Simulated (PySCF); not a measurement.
Two-component Hartree-Fock for Ac⁸⁰⁺ (actinium, charge +80)

Start: [He] 2s2 2p5; 2p1/2 filled at m_j = -1/2, +1/2; 2p3/2 filled at m_j = -1/2, +1/2, +3/2. Calculated with PySCF 2.14 in an uncontracted even-tempered set (16 s from 74 bohr⁻², ratio 2.4; 13 p from 97 bohr⁻², ratio 2.4; 5 d from 330 bohr⁻², ratio 2.6; 4 f from 490 bohr⁻², ratio 2.6): generalised Hartree-Fock with the X2C-1e Hamiltonian and a Gaussian nucleus; one run each with spin-orbit coupling (SO) switched off, then screened by Boettger's factors.

```json
{"spinor shell": "1s1/2", "electrons": "2", "ε, spin-free (eV)": "-116050.3", "ε, screened SO (eV)": "-115976.2", "weight of nominal j (screened SO)": "1.000", "rms radius, screened SO (bohr)": "0.0160"}
{"spinor shell": "2s1/2", "electrons": "2", "ε, spin-free (eV)": "-27915.8", "ε, screened SO (eV)": "-27894.9", "weight of nominal j (screened SO)": "1.000", "rms radius, screened SO (bohr)": "0.0637"}
{"spinor shell": "2p1/2", "electrons": "2", "ε, spin-free (eV)": "-24839.9", "ε, screened SO (eV)": "-27314.1", "weight of nominal j (screened SO)": "1.000", "rms radius, screened SO (bohr)": "0.0534"}
{"spinor shell": "2p3/2", "electrons": "3", "ε, spin-free (eV)": "-24839.9", "ε, screened SO (eV)": "-23932.7", "weight of nominal j (screened SO)": "1.000", "rms radius, screened SO (bohr)": "0.0620"}
```

```tsv
quantity	spin-free	screened SO
E (hartree)	-15856.75704	-15941.55138
M_J	3/2	3/2
⟨J²⟩	3.750	3.750
⟨L²⟩	2.000	2.061
⟨S²⟩	0.750	0.811
```

Each row is a mean over spinors that exchange with the open shell spreads, by up to 82.494 eV (2s1/2).

Breit and QED terms are absent; they matter most for the inner s and p1/2 levels.

Densities and radii are taken from the X2C orbitals without a picture-change correction, which distorts them close to the nucleus.

Without spin-orbit coupling the j labels of p, d and f shells carry no meaning; the spin-free column gives the mean over the occupied spinors of each nl shell.

Time and hardware: of two timed runs behind this, the shorter took 4 s of wall time and the longer 4.1 s, on one thread of Arm Neoverse N1. The hosts were shared, so the times are rough. Work shared with other runs, such as the integrals, isn't counted.
